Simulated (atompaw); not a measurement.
## What the settings do to the PAW (atompaw) potential of Es

Base potential:

```
Element                 : Es
Generator               : atompaw 4.2.0.5
Type                    : PAW
Functional              : LDA (PW92)
Relativity              : scalar-relativistic
Frozen core             : [Xe] 4f14 5d10
Valence charge          : 21
Reference configuration : 5f11 6s2 6p6 6d0 7s1.5 7p0.5
Partial waves           : 6s (bound): rc 2.35 bohr; 7s (bound): rc 3.00 bohr; 6p (bound): rc 2.95 bohr; 7p (bound): rc 2.80 bohr; 6d (bound, empty): rc 3.00 bohr; 6d channel at 0.25 Ry: rc 3.00 bohr; 5f (bound): rc 1.25 bohr; 5f channel at 2.65 Ry: rc 1.25 bohr
Local potential         : ultrasoft scheme with l = 4 at 0 Ry, radius 2.10 bohr
Core correction         : smooth core density matched at 2.70 bohr
Augmentation charge     : besselshape compensation charge, radius 2.30 bohr; PAW radius 3.00 bohr; waves and projectors: custom polynom vanderbiltortho
```

All-electron outer shells of the reference configuration (LDA (PW92), scalar-relativistic, ld1.x):

```
shell  level (eV)  outermost node (bohr)  outermost maximum (bohr)
   5p     -273.06                   0.36                      0.62
   5d     -132.47                   0.38                      0.69
   6s      -59.45                   0.67                      1.15
   6p      -25.74                   0.77                      1.43
   5f       -5.67                   0.38                      0.84
   7s       -4.84                   1.53                      3.17
   6d       -1.49                   0.93                      2.35
   7p       -1.38                   2.01                      4.92
```

Cutoffs, loose and tight: the cutoffs (Ry, on a coarse ladder) from which the occupation-weighted sum of valence levels, in a spherical-Bessel basis at the reference potential, stays within 10 and 1 mRy of its value at 400 Ry. They see the waves, projectors and local potential, not the compensation charge or the core. A dash means not determined.

A true bound ghost makes a file unfit for plane-wave use even where its test errors are small: the radial tests pick states by their node count and pass the ghost by.

| change | outcome | cutoff, loose | cutoff, tight | bound ghosts |
| --- | --- | --- | --- | --- |
| base | generated | 140 Ry | 230 Ry | none |
| all radii scaled by about 0.79 (s 1.86, p 2.34, d 2.38, f 1.00 bohr); local potential ultrasoft scheme with l = 4 at 0 Ry, radius 1.66 bohr; augmentation besselshape compensation charge, radius 1.82 bohr; PAW radius 2.38 bohr; waves and projectors: custom polynom vanderbiltortho; core correction smooth core density matched at 2.14 bohr | generated | 200 Ry | 300 Ry | p |
| all radii scaled by about 0.88 (s 2.06, p 2.58, d 2.62, f 1.10 bohr); local potential ultrasoft scheme with l = 4 at 0 Ry, radius 1.84 bohr; augmentation besselshape compensation charge, radius 2.00 bohr; PAW radius 2.62 bohr; waves and projectors: custom polynom vanderbiltortho; core correction smooth core density matched at 2.36 bohr | generated | 160 Ry | 260 Ry | p |
| all radii scaled by about 0.96 (s 2.26, p 2.84, d 2.90, f 1.20 bohr); local potential ultrasoft scheme with l = 4 at 0 Ry, radius 2.02 bohr; augmentation besselshape compensation charge, radius 2.22 bohr; PAW radius 2.90 bohr; waves and projectors: custom polynom vanderbiltortho; core correction smooth core density matched at 2.60 bohr | generated | 140 Ry | 230 Ry | none |
| all radii scaled by about 1.10 (s 2.58, p 3.24, d 3.28, f 1.36 bohr); local potential ultrasoft scheme with l = 4 at 0 Ry, radius 2.30 bohr; augmentation besselshape compensation charge, radius 2.52 bohr; PAW radius 3.28 bohr; waves and projectors: custom polynom vanderbiltortho; core correction smooth core density matched at 2.96 bohr | generated | 110 Ry | 180 Ry | none |
| all radii scaled by about 1.15 (s 2.70, p 3.40, d 3.46, f 1.44 bohr); local potential ultrasoft scheme with l = 4 at 0 Ry, radius 2.42 bohr; augmentation besselshape compensation charge, radius 2.64 bohr; PAW radius 3.46 bohr; waves and projectors: custom polynom vanderbiltortho; core correction smooth core density matched at 3.10 bohr | generated | 100 Ry | 160 Ry | none |

Q: What comes out with this change to the base: all radii scaled by about 1.26 (s 2.96, p 3.72, d 3.78, f 1.58 bohr); local potential ultrasoft scheme with l = 4 at 0 Ry, radius 2.66 bohr; augmentation besselshape compensation charge, radius 2.90 bohr; PAW radius 3.78 bohr; waves and projectors: custom polynom vanderbiltortho; core correction smooth core density matched at 3.40 bohr?

A: outcome: generated; cutoff, loose: 80 Ry; cutoff, tight: 140 Ry; bound ghosts: none.

Reading the sweep of the scale of all radii (base = 1) (base included, trends over the rows without a ghost): The loose cutoff falls from 140 Ry at 0.96 to 80 Ry at 1.26. A larger radius leaves more room for a smooth pseudo-wave, so fewer plane waves are needed; a smaller one forces it to follow the all-electron wave where it bends sharply. Bound ghosts are found at 0.79, 0.88.

Time and hardware: 7 timed runs behind this took 15 to 17 s of wall time each (median 16 s), on one thread (processor not recorded).
